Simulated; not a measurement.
Two members of one family (Series SiHX3), computed with an electronic-structure code in the gas phase. The two geometries come from different levels. Binding counts from free atoms in the multiplicity of their measured ground term, without zero-point energy. The structures are stationary points that may keep the symmetry of their start.

First: SiH(vinyl)3 (singlet, charge 0, B3LYP-D4/def2-SVP geometry).

```xyz
17

Si   -0.0852    0.0368   -0.0145
H    -1.4517    0.6065   -0.2162
C     0.4328    0.3042    1.7698
C    -0.3402    0.8932    2.6937
H     1.4287   -0.0423    2.0811
H    -1.3444    1.2636    2.4554
H    -0.0113    1.0347    3.7297
C     1.1180    0.9043   -1.1642
C     0.7716    1.8893   -2.0046
H     2.1705    0.5889   -1.1513
H    -0.2590    2.2561   -2.0722
H     1.4976    2.3783   -2.6649
C    -0.1226   -1.7994   -0.3993
C    -1.2196   -2.4575   -0.8015
H     0.8076   -2.3745   -0.2889
H    -2.1816   -1.9502   -0.9332
H    -1.2112   -3.5320   -1.0190
```

| level | HOMO (eV) | LUMO (eV) | gap (eV) | binding per atom (eV) |
| --- | --- | --- | --- | --- |
| PBE-D4/def2-SVP | -6.43 | -1.42 | 5.01 | 4.38 |
| PBE-D4/def2-TZVPD | -6.55 | -1.66 | 4.89 | 4.35 |
| r2SCAN-D4/def2-TZVP | -6.71 | -1.42 | 5.30 | 4.27 |
| PBE0-D4/def2-SVP | -7.55 | -0.43 | 7.12 | 4.32 |
| PBE0-D4/def2-TZVPD | -7.61 | -0.68 | 6.93 | 4.29 |

Second: SiH(NHMe)3 (singlet, charge 0, r2SCAN-D4/def2-SVP geometry).

Cartesian coordinates in Å:
```
Si -0.004 0.140 0.340
H -0.596 -0.610 1.496
N -0.339 1.814 0.080
C -1.552 2.387 -0.462
H 0.223 2.468 0.619
H -1.342 3.195 -1.188
H -2.112 1.603 -0.994
H -2.227 2.806 0.311
N -0.694 -0.661 -1.035
C -1.150 -2.034 -1.086
H -0.531 -0.249 -1.951
H -0.419 -2.734 -1.538
H -1.348 -2.393 -0.063
H -2.095 -2.136 -1.650
N 1.695 0.135 0.686
C 2.407 -0.890 1.420
H 2.296 0.699 0.091
H 3.182 -0.462 2.083
H 1.702 -1.437 2.066
H 2.904 -1.643 0.775
```

What does the change do? Estimate second minus first.


| level | Δ HOMO (eV) | Δ LUMO (eV) | Δ gap (eV) | Δ binding per atom (eV) |
| --- | --- | --- | --- | --- |
| PBE-D4/def2-SVP | 1.82 | 2.37 | 0.55 | -0.47 |
| PBE-D4/def2-TZVPD | 1.65 | 1.32 | -0.33 | -0.45 |
| r2SCAN-D4/def2-TZVP | 1.63 | 2.41 | 0.79 | -0.45 |
| PBE0-D4/def2-SVP | 1.53 | 2.27 | 0.74 | -0.47 |
| PBE0-D4/def2-TZVPD | 1.38 | 0.95 | -0.43 | -0.45 |

Time and hardware: 18 timed runs behind this (inputs of 17 to 20 atoms) took 2.3 to 67 s of wall time each (median 12 s), on 4 threads of Intel Xeon at 2.5 GHz or Intel Xeon at 2.7 GHz. For example: PBE-D4/def2-SVP single point (2 runs, 17 to 20 atoms), 2.3 to 4.7 s each; PBE0-D4/def2-SVP single point (2 runs, 17 to 20 atoms), 3.1 to 5.5 s each; PBE-D4/def2-TZVPD single point (3 runs, 17 to 20 atoms), 7 to 23 s each; PBE0-D4/def2-TZVPD single point (3 runs, 17 to 20 atoms), 9.5 to 64 s each; r2SCAN-D4/def2-SVP relaxation (20 atoms), 67 s; B3LYP-D4/def2-SVP relaxation (17 atoms), 67 s. The times give a sense of scale, and aren't a controlled comparison. The hosts were shared with other jobs. The program was a development build.
